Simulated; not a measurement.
The numbers below are computed, except where a source is named.
Hs, configuration [Rn] 5f14 6d6 7s2 (the NIST ground configuration).

Level of theory: Dirac Kohn-Sham, PBE, spin-unpolarised, spherical densities, point nucleus; open shells fill j = l - 1/2 first (a radial shooting solver on a logarithmic mesh with Libxc functionals).

Energy parts (Ry):
total: -85929.9882
kinetic: 120028.5227
electron-nucleus: -235641.9450
Hartree: 30992.9029
exchange-correlation: -1309.4689

Orbitals (lengths in bohr, moments of r in powers of bohr):
orbital  occ.  eigenvalue (Ry)       <r^4>
1s1/2       2        -12825.21   7.715e-08
2s1/2       2        -2560.000   9.520e-06
2p1/2       2        -2476.998   5.138e-06
2p3/2       4        -1825.283  0.00001386
3s1/2       2        -677.9013   0.0003421
3p1/2       2        -641.0144   0.0002817
3p3/2       4        -484.6756   0.0005764
3d3/2       4        -431.7774   0.0003497
3d5/2       6        -403.9885   0.0004210
4s1/2       2        -189.0664    0.006498
4p1/2       2        -171.8767    0.006379
4p3/2       4        -128.0028     0.01186
4d3/2       4        -102.5724     0.01141
4d5/2       6        -95.25506     0.01330
4f5/2       6        -61.80478     0.01129
4f7/2       8        -59.68651     0.01213
5s1/2       2        -46.79895     0.09788
5p1/2       2        -39.42857      0.1097
5p3/2       4        -27.27522      0.2051
5d3/2       4        -16.91600      0.2855
5d5/2       6        -15.17149      0.3379
5f5/2       6         -3.23428      0.9788
5f7/2       8         -2.90498       1.100
6s1/2       2         -7.64324       1.952
6p1/2       2         -5.19647       2.823
6p3/2       4         -2.95583       6.632
6d3/2       4         -0.44014       44.22
6d5/2       2         -0.30297       71.41
7s1/2       2         -0.55965       125.7
7p1/2       0         -0.17160       531.4

The highest occupied level is 6d5/2 at -4.122 eV. The density falls to 0.001 e/bohr^3 at r = 4.63 bohr.

The run behind this took 0.34 s of wall time on one thread (processor not recorded).
